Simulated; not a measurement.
The osmium ion Os3+, configuration [Kr] 4d10 4f14 5s2 5p5.5 5d5 6s0.5 (fractional occupations, a model configuration). Method: Dirac Kohn-Sham, PBE, spin-unpolarised, spherical densities, finite nucleus; open shells are shared between the two j in proportion to 2j + 1; Fermi nuclear charge, rms radius 5.4126 fm; computed with a radial shooting solver on a logarithmic mesh with Libxc functionals.

Normalised radial functions P(r) = r R(r) (large component), r in bohr:

| r | 5p3/2 | 5d5/2 | 6s1/2 |
|---|---|---|---|
| 0.0007712 | 0.0007 | 0.0000 | 0.0236 |
| 0.001037 | 0.0013 | 0.0000 | 0.0295 |
| 0.001394 | 0.0022 | 0.0000 | 0.0366 |
| 0.001874 | 0.0039 | 0.0000 | 0.0448 |
| 0.00252 | 0.0067 | 0.0001 | 0.0541 |
| 0.003388 | 0.0115 | 0.0001 | 0.0637 |
| 0.004555 | 0.0193 | 0.0003 | 0.0727 |
| 0.006124 | 0.0321 | 0.0007 | 0.0792 |
| 0.008234 | 0.0522 | 0.0016 | 0.0800 |
| 0.01116 | 0.0834 | 0.0037 | 0.0707 |
| 0.015 | 0.1261 | 0.0081 | 0.0472 |
| 0.02017 | 0.1799 | 0.0170 | 0.0067 |
| 0.02712 | 0.2357 | 0.0344 | -0.0476 |
| 0.03646 | 0.2711 | 0.0657 | -0.1012 |
| 0.04902 | 0.2479 | 0.1161 | -0.1253 |
| 0.06591 | 0.1256 | 0.1845 | -0.0863 |
| 0.08861 | -0.0967 | 0.2523 | 0.0239 |
| 0.1191 | -0.3245 | 0.2728 | 0.1478 |
| 0.1615 | -0.3620 | 0.1783 | 0.1640 |
| 0.2171 | -0.0658 | -0.0493 | -0.0011 |
| 0.2919 | 0.3942 | -0.3135 | -0.2169 |
| 0.3924 | 0.5594 | -0.4103 | -0.2161 |
| 0.5276 | 0.1392 | -0.1947 | 0.0790 |
| 0.7093 | -0.5882 | 0.2551 | 0.3753 |
| 0.9536 | -1.0492 | 0.6886 | 0.3083 |
| 1.282 | -0.9678 | 0.8771 | -0.1416 |
| 1.724 | -0.5647 | 0.7699 | -0.6176 |
| 2.336 | -0.2021 | 0.4844 | -0.7565 |
| 3.141 | -0.0431 | 0.2158 | -0.5286 |
| 4.223 | -0.0046 | 0.0613 | -0.2184 |
| 5.677 | -0.0002 | 0.0094 | -0.0474 |
| 7.633 | 0.0000 | 0.0006 | -0.0046 |

5p3/2: eigenvalue -80.399 eV, 3 radial nodes at r = 0.0788, 0.227, 0.560 bohr, <r> = 1.18 bohr, 90 % of the charge inside 1.71 bohr. 5d5/2: eigenvalue -36.344 eV, 2 radial nodes at r = 0.206, 0.606 bohr, <r> = 1.60 bohr, 90 % of the charge inside 2.41 bohr. 6s1/2: eigenvalue -31.381 eV, 5 radial nodes at r = 0.0210, 0.0840, 0.217, 0.495, 1.18 bohr, <r> = 2.43 bohr, 90 % of the charge inside 3.46 bohr.

The run behind this took 0.18 s on one thread (processor not recorded).
